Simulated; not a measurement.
Born–Oppenheimer molecular dynamics of BBrH4 (6 atoms, charge 0, multiplicity 1). It starts at the highest image of a converged band, a first-order saddle point between two minima.

Level of theory: RKS B3LYP/def2-SVP.

- ensemble: NVE (velocity Verlet)
- time step: 0.5 fs
- steps asked: 200
- starting velocities drawn for: 100 K
- seed: 5071

Frames 5 fs apart, positions in Å, forces in eV/Å.

Velocities at 30 fs (Å/ps):

```
B 0.09 6.61 -2.57
H 2.12 11.04 1.83
H -0.04 7.28 -9.89
H 5.47 -0.60 7.13
Br 0.07 -0.97 0.24
H -14.15 -12.19 9.12
```

```xyz
6
Properties=species:S:1:pos:R:3:forces:R:3 time_fs=30 energy_less_start_eV=-0.022 T=143
B 0.010 -0.040 0.118 -0.26 0.45 -0.20
H 0.011 0.401 1.278 -0.02 -0.15 -0.24
H 1.058 0.041 -0.478 -0.19 -0.02 0.08
H -1.075 -0.131 -0.423 0.36 0.20 0.11
Br 0.086 -2.393 0.745 0.07 -0.38 0.21
H 0.006 -1.129 1.512 0.03 -0.11 0.04
6
Properties=species:S:1:pos:R:3:forces:R:3 time_fs=35 energy_less_start_eV=-0.050 T=197
B 0.012 -0.001 0.106 0.29 0.53 0.13
H 0.021 0.434 1.250 0.03 -0.09 -0.03
H 1.034 0.074 -0.516 0.04 -0.04 -0.02
H -1.047 -0.115 -0.398 -0.47 0.07 -0.35
Br 0.087 -2.398 0.747 0.07 -0.39 0.16
H -0.060 -1.201 1.565 0.04 -0.08 0.11
6
Properties=species:S:1:pos:R:3:forces:R:3 time_fs=40 energy_less_start_eV=-0.096 T=287
B 0.015 0.049 0.093 -0.66 0.21 -0.67
H 0.038 0.449 1.223 0.05 0.09 0.35
H 1.018 0.097 -0.557 0.13 -0.03 -0.05
H -1.082 -0.076 -0.429 0.41 0.14 0.12
Br 0.088 -2.404 0.749 0.06 -0.31 0.10
H -0.117 -1.294 1.643 0.01 -0.11 0.15
6
Properties=species:S:1:pos:R:3:forces:R:3 time_fs=45 energy_less_start_eV=-0.154 T=399
B 0.009 0.104 0.070 0.42 0.35 0.19
H 0.065 0.475 1.245 -0.01 -0.12 -0.50
H 1.021 0.115 -0.603 -0.21 0.02 0.21
H -1.059 -0.007 -0.451 -0.22 0.05 -0.09
Br 0.088 -2.412 0.751 0.00 -0.08 0.15
H -0.171 -1.416 1.755 0.02 -0.22 0.04
6
Properties=species:S:1:pos:R:3:forces:R:3 time_fs=50 energy_less_start_eV=-0.216 T=519
B 0.008 0.167 0.047 -0.18 -0.08 -0.34
H 0.091 0.486 1.192 -0.02 0.17 0.35
H 0.996 0.137 -0.616 0.27 0.04 -0.18
H -1.067 0.078 -0.484 -0.05 0.05 0.04
Br 0.089 -2.420 0.754 -0.03 0.05 0.12
H -0.221 -1.588 1.880 0.01 -0.22 0.01
6
Properties=species:S:1:pos:R:3:forces:R:3 time_fs=55 energy_less_start_eV=-0.264 T=611
B 0.005 0.228 0.019 0.03 -0.08 -0.15
H 0.110 0.525 1.187 -0.07 0.05 -0.10
H 1.011 0.167 -0.654 -0.16 0.04 0.06
H -1.088 0.173 -0.510 0.23 0.02 0.15
Br 0.090 -2.427 0.757 -0.07 0.16 0.16
H -0.266 -1.812 2.005 0.04 -0.19 -0.11
6
Properties=species:S:1:pos:R:3:forces:R:3 time_fs=60 energy_less_start_eV=-0.275 T=631
B 0.004 0.288 -0.012 0.43 0.06 0.51
H 0.115 0.579 1.167 -0.03 -0.03 -0.31
H 1.002 0.206 -0.687 -0.07 -0.02 0.01
H -1.076 0.271 -0.512 -0.30 -0.08 -0.16
Br 0.091 -2.434 0.760 -0.11 0.15 0.23
H -0.301 -2.079 2.102 0.08 -0.09 -0.28
6
Properties=species:S:1:pos:R:3:forces:R:3 time_fs=65 energy_less_start_eV=-0.253 T=590
B 0.009 0.348 -0.036 -0.59 -0.03 -0.41
H 0.114 0.634 1.105 0.11 0.17 0.57
H 0.981 0.239 -0.721 0.19 -0.10 -0.14
H -1.103 0.353 -0.536 0.30 -0.12 0.09
Br 0.091 -2.441 0.765 -0.04 0.02 0.05
H -0.319 -2.366 2.138 0.03 0.06 -0.15
6
Properties=species:S:1:pos:R:3:forces:R:3 time_fs=70 energy_less_start_eV=-0.225 T=535
B 0.005 0.408 -0.063 0.43 0.17 0.50
H 0.133 0.717 1.120 0.01 -0.10 -0.56
H 0.986 0.253 -0.773 -0.26 -0.03 0.26
H -1.088 0.407 -0.551 -0.18 -0.10 -0.07
Br 0.091 -2.448 0.769 -0.04 -0.09 0.09
H -0.328 -2.639 2.132 0.04 0.14 -0.22
6
Properties=species:S:1:pos:R:3:forces:R:3 time_fs=75 energy_less_start_eV=-0.206 T=499
B 0.007 0.471 -0.084 -0.31 -0.11 -0.18
H 0.156 0.790 1.053 0.04 0.17 0.30
H 0.954 0.257 -0.782 0.22 -0.07 -0.09
H -1.096 0.441 -0.574 0.03 -0.01 0.08
Br 0.091 -2.454 0.774 0.01 -0.13 0.00
H -0.327 -2.880 2.079 0.01 0.16 -0.11
6
Properties=species:S:1:pos:R:3:forces:R:3 time_fs=80 energy_less_start_eV=-0.187 T=461
B 0.004 0.533 -0.106 0.01 -0.19 -0.04
H 0.187 0.895 1.027 -0.06 0.10 -0.03
H 0.953 0.247 -0.799 -0.04 0.02 0.05
H -1.104 0.471 -0.582 0.05 0.06 0.10
Br 0.091 -2.462 0.778 0.05 -0.12 -0.06
H -0.324 -3.085 1.999 -0.02 0.13 -0.02
6
Properties=species:S:1:pos:R:3:forces:R:3 time_fs=85 energy_less_start_eV=-0.164 T=418
B 0.002 0.590 -0.129 0.41 -0.04 0.44
H 0.205 1.022 0.997 -0.11 -0.08 -0.43
H 0.948 0.242 -0.808 -0.17 0.07 0.10
H -1.107 0.513 -0.571 -0.17 0.05 -0.04
Br 0.091 -2.469 0.783 0.03 -0.17 0.02
H -0.325 -3.256 1.910 0.00 0.18 -0.09
```

Of the whole run (100 fs, mean temperature of the second half 495 K): The conserved energy stayed within 0.037 meV per atom of its start (net change 0.01 meV per atom), so the integration is sound. The kinetic energy rose, since the run started high on the potential surface and went downhill. It ends in pieces (BH3 + BrH), so much of that is their flight and rotation, not heat. A run of 0.1 ps of so small a system gives no equilibrium averages. The orbitals stay closed-shell, which can raise the energy where a bond breaks towards radicals; this wasn't checked here.

The run took 5.1 min on 1 thread of Intel(R) Xeon(R) Platinum 8488C (Sapphire Rapids), with other jobs on the host, peak memory 0.13 GiB.
